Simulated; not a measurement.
The same ligand exchange along the group Mg, Zn, Cd.

Calculated with an electronic-structure code (gas phase, PBE0-D4/def2-TZVP geometries, no zero-point term in ΔE). CBS: MP2 limit from def2 TZ/QZ plus the TZ coupled-cluster correction, frozen cores. This one scheme is used for every species. DFT in def2-TZVPP. def2 core potentials past Kr. For Cd, Mg outer-core shells are correlated without core-valence functions, which leaves a few kJ/mol of doubt a bond. Scalar relativity is left out up to krypton. One conformer a species, not always the lowest.

```
                                              reaction  B2PLYP (kcal/mol)  MP2/CBS(def2) (kcal/mol)  revPBE-D4 (kcal/mol)  CCSD(T)/CBS(def2) (kcal/mol)
`[Cl][Mg][Cl]` + `O[SiH3]` → `[SiH3][O][Mg][Cl]` + HCl               10.4                       9.4                  11.1                           9.3
`[Cl][Zn][Cl]` + `O[SiH3]` → `[SiH3][O][Zn][Cl]` + HCl               16.7                      17.1                  17.2                          17.1
`[Cl][Cd][Cl]` + `O[SiH3]` → `[SiH3][O][Cd][Cl]` + HCl               21.8                      22.6                  21.3                          22.4
```

Largest T1 diagnostic: 0.015, for `[SiH3][O][Zn][Cl]`.

Wall-clock times of runs on species here (2 to 7 atoms): revPBE-D4/def2-TZVPP single point (8 runs), 0.2 to 3.6 s each; PBE0-D4/def2-TZVP vibrational analysis (8 runs), 1.5 s to 2.6 min each. They ran on 2 to 4 threads of Arm Neoverse V1 or Arm Neoverse V2 (where recorded). Some hosts were shared, so the times are rough. The program was a development build.
